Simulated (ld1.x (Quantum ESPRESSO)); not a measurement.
## PBE PAW dataset for Rb, scalar-relativistic all-electron reference.

- Element: Rb
- Generator: ld1.x (Quantum ESPRESSO) 7.5
- Type: PAW
- Functional: PBE
- Relativity: scalar-relativistic
- Frozen core: [Ar] 3d10
- Valence charge: 9
- Reference configuration: 4s2 4p6 5s1 5p0
- Partial waves: 4s (bound): rcut 1.90, rcutus 2.15 bohr; 5s (bound): rcut 1.90, rcutus 2.15 bohr; 4p (bound): rcut 2.70, rcutus 3.40 bohr; 5p (bound, empty): rcut 2.70, rcutus 3.40 bohr; 4f channel at 0.2 Ry: rcut 2.50, rcutus 3.15 bohr; 4f channel at 2.6 Ry: rcut 2.50, rcutus 3.15 bohr; 4d channel at 0.1 Ry: rc 2.65 bohr
- Local potential: the d channel
- Core correction: Bessel-smoothed model core inside 1.75 bohr
- Augmentation charge: BESSEL, radius 1.75 bohr

Results:

```
Configuration tests                       : test run stopped at test 4 of 5 (negative rho)
Lowest eigenvalue of the overlap operator : -1.18 (p channel); it is negative, so in a basis up to 400 Ry S is not positive definite and the file is unfit for use
```

The ghost test of this file was not conclusive. Its overlap operator is not positive definite in a basis up to 400 Ry (lowest eigenvalue s -0.68, p -1.18), so the file is unfit for use: the generalised eigenproblem breaks down once the basis is large enough, and its test numbers describe a broken file.

Generation and tests took about 2 s on one core of a shared server CPU.
